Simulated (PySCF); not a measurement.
Cost against size for one kind of job: PySCF 2.14.0, density-fitted response routines, GIAO PBE0/pcSseg-1 NMR shielding, non-relativistic, gas phase; work: shieldings, charges and field gradients. Hardware: one thread of an Arm Neoverse N1 (shared host). Times come from a shared host and carry two figures at best.

```
              species (SMILES)  atoms  electrons  basis functions  SCF cycles  wall time
                     C#C/C=C\C     11         36              115          14          ?
              OCC[SiH2]C[SiH3]     18         66              176          12       43 s
            CC[Si@H]([SiH3])OC     18         66              176          12       36 s
      N[C](=O)[GeH2][C](F)(F)F     12         90              180          13          ?
             CC(C)(CN)CS[SiH3]     23         82              225          13       82 s
C=C[C@@H](C)[Si@@H](Br)C[SiH3]     21        106              239          12    1.8 min
```

Problem. Estimate the withheld figures.

Solution. `C#C/C=C\C`: 11 s; `N[C](=O)[GeH2][C](F)(F)F`: 45 s.

Problem. With all rows, how does the wall time grow with the number of basis functions N?

Solution. A straight line through log(time) against log(N) has slope 3.1 between N = 115 and 239, and the rows scatter about it by a factor of about 1.1 (standard error of the fit). This is a fit to these rows, whose iteration counts differ, not the method's formal scaling.

Problem. Which species took longest, and how many times the shortest run?

Solution. `C=C[C@@H](C)[Si@@H](Br)C[SiH3]`, at 1.8 min: about 9.8 times the shortest (11 s).
